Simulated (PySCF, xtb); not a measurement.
C₆H₆O, SMILES C#CCC1=COC1. The values are those of a single conformer.

Harmonic wavenumbers (cm⁻¹) from GFN2-xTB (xtb) at its own minimum, in rising order: 41, 95, 266, 280, 295, 407, 474, 638, 641, 740, 787, 904, 957, 969, 988, 1017, 1053, 1067, 1123, 1166, 1226, 1268, 1288, 1422, 1429, 1715, 2294, 2923, 2963, 2990, 3001, 3149, 3398.

Problem. What does PBE-D3(BJ)/def2-SVP (PySCF) give at its own minimum? (An estimate is asked for; the answer gives what the named calculation found.)

Solution. 55, 95, 263, 302, 324, 424, 481, 640, 650, 712, 826, 862, 881, 934, 960, 964, 1043, 1067, 1133, 1181, 1239, 1265, 1302, 1366, 1403, 1681, 2166, 2925, 2993, 2996, 3065, 3146, 3409. Paired by order, the mean absolute difference is 25 cm⁻¹ and the zero-point energies are 61.4 and 61.1 kcal/mol.
